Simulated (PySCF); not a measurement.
Br2Si, charge +1, doublet, geometry from GFN2-xTB (a state made from the parent by changing its charge; the spin is typed, not shown lowest). Base run: CASSCF(5,7)/6-31G run with PySCF.

The PySCF input:
```python
from pyscf import gto, scf, mcscf
import numpy

mol = gto.Mole()
mol.atom = '''
    Si    0.01090699    0.01067780    0.77975715
    Br    1.07755541   -1.63416698   -0.14870581
    Br   -1.08191821    1.62989586   -0.16319705
'''
mol.basis = '6-31g'
mol.charge = 1
mol.spin = 1
mol.verbose = 4
mol.build()

mf = scf.ROHF(mol)
mf.kernel()
mc = mcscf.CASSCF(mf, 7, 5)
mc.fix_spin_(ss=0.75)
mc.kernel()
occ = numpy.linalg.eigvalsh(mc.fcisolver.make_rdm1(mc.ci, mc.ncas, mc.nelecas))[::-1]
ss = mc.fcisolver.spin_square(mc.ci, mc.ncas, mc.nelecas)[0]
print('natural occupations', occ.round(4), ' <S^2>', round(ss, 4))
```

The base run was repeated with changes; each row names its change, and settings that it needs were set with it.

```json
[
 {"change": "base", "ΔE vs base (mEh)": "0.000", "natural occupations": "1.97 1.96 1.00 0.03 0.03 0.00 0.00", "<S^2> of the state": "0.75", "core-seconds (rough)": "20"},
 {"change": "correction = SC-NEVPT2", "ΔE vs base (mEh)": "…", "natural occupations": "1.97 1.96 1.00 0.03 0.03 0.00 0.00", "<S^2> of the state": "0.75", "core-seconds (rough)": "20"},
 {"change": "active space = 9 electrons, 7 orbitals", "ΔE vs base (mEh)": "-2.322", "natural occupations": "1.98 1.98 1.98 1.98 1.00 0.05 0.04", "<S^2> of the state": "0.75", "core-seconds (rough)": "10"},
 {"change": "orbitals = fixed (CASCI); correction = SC-NEVPT2", "ΔE vs base (mEh)": "-401.5", "natural occupations": "1.99 1.99 1.00 0.01 0.01 0.00 0.00", "<S^2> of the state": "0.75", "core-seconds (rough)": "3"},
 {"change": "conv_tol = 1e-5", "ΔE vs base (mEh)": "0.000", "natural occupations": "1.97 1.96 1.00 0.03 0.03 0.00 0.00", "<S^2> of the state": "0.75", "core-seconds (rough)": "20"},
 {"change": "active space = 3 electrons, 3 orbitals", "ΔE vs base (mEh)": "…", "natural occupations": "…", "<S^2> of the state": "0.75", "core-seconds (rough)": "4"},
 {"change": "active space = 5 electrons, 5 orbitals", "ΔE vs base (mEh)": "…", "natural occupations": "…", "<S^2> of the state": "0.75", "core-seconds (rough)": "20"},
 {"change": "solver = newton", "ΔE vs base (mEh)": "0.000", "natural occupations": "1.97 1.96 1.00 0.03 0.03 0.00 0.00", "<S^2> of the state": "0.75", "core-seconds (rough)": "10"},
 {"change": "orbitals = fixed (CASCI)", "ΔE vs base (mEh)": "25.253", "natural occupations": "1.99 1.99 1.00 0.01 0.01 0.00 0.00", "<S^2> of the state": "0.75", "core-seconds (rough)": "2"},
 {"change": "fix_spin_ = off", "ΔE vs base (mEh)": "0.000", "natural occupations": "1.97 1.96 1.00 0.03 0.03 0.00 0.00", "<S^2> of the state": "0.75", "core-seconds (rough)": "20"},
 {"change": "active space = 7 electrons, 7 orbitals", "ΔE vs base (mEh)": "-0.996", "natural occupations": "1.98 1.98 1.96 1.00 0.04 0.02 0.02", "<S^2> of the state": "0.75", "core-seconds (rough)": "10"}
]
```

**Question.** Complete the blanks.

**Answer.** 
- correction = SC-NEVPT2, ΔE vs base (mEh): -404.6
- active space = 3 electrons, 3 orbitals, ΔE vs base (mEh): 28.912
- active space = 3 electrons, 3 orbitals, natural occupations: 1.99 1.00 0.01
- active space = 5 electrons, 5 orbitals, ΔE vs base (mEh): 3.277
- active space = 5 electrons, 5 orbitals, natural occupations: 1.97 1.97 1.00 0.03 0.03

Active orbitals are taken around the Fermi level unless the row says otherwise; CASSCF can end in different local minima, and two programs can end on different orbitals. State-averaged rows give the lowest state.

Open shells are given as the SCF converged; they aren't shown to be the lowest states, and a large step between rows can be another state.
